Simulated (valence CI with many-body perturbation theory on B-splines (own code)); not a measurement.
**Fr⁷⁴⁺: what each term of the Hamiltonian does**

Calculated by relativistic CI+MBPT: three valence electrons over a frozen Dirac-Fock core [Ne], radial functions for each j: 11 s, 11 p, 9 d, 7 f, 5 g, 2 h, 1 i, with the one-electron correlation potential Σ1, the two-electron term Σ2, the three-electron term Σ3, Breit, model QED; selected CI, second order for the rest (own B-spline code, finite nucleus).

No measured spectrum was set against this ion. As an estimate, large intervals hold to a few tenths of a per cent, small ones and those within an open d or f shell to about a per cent.

Each rung adds one term. CI alone is the Dirac-Coulomb CI over the frozen core; QED comes last and gives the full result, which names the levels. Energies are above (3s^2 3p1/2) J=1/2 on the same rung, in × 10³ cm⁻¹.

Levels are named by their leading jj configuration (3d3/2^4 stands for four electrons in 3d with j = 3/2), which in mixed levels can hold well under half, so a name can repeat and another be missing. Letters in brackets count levels of one name in rising energy.

```tsv
Level	CI alone	Σ1	Σ2	Σ3	Breit	QED	Full
(3s 3p1/2^2) J=1/2	1781.8	-2.68	-0.85	+0.12	+63.29	-66.74	1775.0
(3s^2 3p3/2) J=3/2	6498.5	+2.45	+1.19	-0.01	-73.10	+3.77	6432.8
(3s 3p1/2 3p3/2) J=3/2 [a]	7964.4	-0.21	+2.90	+0.28	-12.66	-61.60	7893.1
(3s 3p1/2 3p3/2) J=5/2	8162.6	-0.18	+1.43	+0.18	-23.41	-61.75	8078.8
(3s 3p1/2 3p3/2) J=3/2 [b]	8344.0	-0.16	+0.07	+0.12	-33.09	-49.16	8261.8
(3s 3p1/2 3p3/2) J=1/2	8458.3	-0.20	-3.03	+0.01	-11.37	-62.47	8381.2
(3s^2 3d3/2) J=3/2	8875.4	-0.01	-5.20	-0.40	-65.62	-25.74	8778.4
(3s 3p1/2 3d3/2) J=3/2 [a]	10041	-2.68	+0.93	+0.18	-6.15	-87.20	9945.9
(3s^2 3d5/2) J=5/2	10187	+1.98	-2.64	-0.39	-114.93	-8.83	10062
(3p1/2^2 3p3/2) J=3/2	10186	-2.72	-1.75	+0.10	+17.49	-108.10	10091
(3s 3p1/2 3d3/2) J=5/2	10275	-2.62	-0.50	-0.06	-30.96	-77.79	10163
(3s 3p1/2 3d3/2) J=1/2	10538	-2.62	-4.20	-0.28	-17.88	-77.74	10436
(3s 3p1/2 3d3/2) J=3/2 [b]	10641	-2.62	-5.28	-0.49	-9.89	-87.16	10535
(3s 3p1/2 3d5/2) J=5/2 [a]	11689	-0.67	-1.10	-0.29	-53.32	-74.22	11559
(3s 3p1/2 3d5/2) J=7/2	11857	-0.66	-2.26	-0.23	-66.80	-74.27	11713
(3s 3p1/2 3d5/2) J=5/2 [b]	11949	-0.67	-2.37	-0.65	-59.32	-74.44	11811
(3s 3p1/2 3d5/2) J=3/2	11977	-0.73	-3.94	-0.39	-48.80	-75.91	11848
(3p1/2^2 3d3/2) J=3/2	12232	-5.27	-3.80	-0.12	+42.20	-143.69	12122
(3p1/2^2 3d5/2) J=5/2	13825	-3.31	-5.71	-0.30	+5.97	-140.35	13681
(3s 3p3/2^2) J=5/2	14578	+2.27	+2.80	+0.13	-91.23	-57.84	14434
(3s 3p3/2^2) J=1/2	14947	+2.28	+0.32	-0.02	-81.33	-58.10	14810
(3s 3p3/2^2) J=3/2	15026	+2.28	-2.30	-0.03	-86.78	-58.24	14881
(3p1/2 3p3/2^2) J=5/2	16499	-0.28	+1.40	+0.29	-63.25	-101.26	16336
(3p1/2 3p3/2^2) J=3/2	16565	-0.37	-1.48	+0.21	-36.34	-117.04	16410
(3p1/2 3p3/2^2) J=1/2	16721	-0.28	-0.23	+0.13	-58.87	-93.72	16568
(3s 3p3/2 3d3/2) J=3/2 [a]	16769	-0.16	-0.92	-0.14	-89.27	-77.94	16601
(3s 3p3/2 3d3/2) J=1/2 [a]	16791	-0.19	-0.74	-0.13	-68.04	-93.65	16628
(3s 3p3/2 3d3/2) J=7/2	16852	-0.12	-0.11	-0.33	-109.03	-73.29	16669
(3s 3p3/2 3d3/2) J=5/2 [a]	16849	-0.17	-1.98	-0.11	-83.49	-88.19	16675
(3s 3p3/2 3d3/2) J=3/2 [b]	17144	-0.11	-4.57	-0.34	-94.23	-76.19	16968
(3s 3p3/2 3d3/2) J=5/2 [b]	17256	-0.16	-5.79	-0.31	-92.85	-80.41	17076
```

The middle columns are the shifts that each term adds.

Q: How does the ionisation energy move along the ladder, and which term matters most?

A: CI alone 10088, + Σ1 10090, + Σ2 10090, + Σ3 10090, + Breit 10071, + QED 10070 eV. The largest step is Breit, -18 eV. NIST lists 10070 ± 90 eV (theoretical).

The calculation behind this needed 96 s of wall time on one thread of AMD EPYC 7B13 (Zen 3). The host was shared with other jobs.
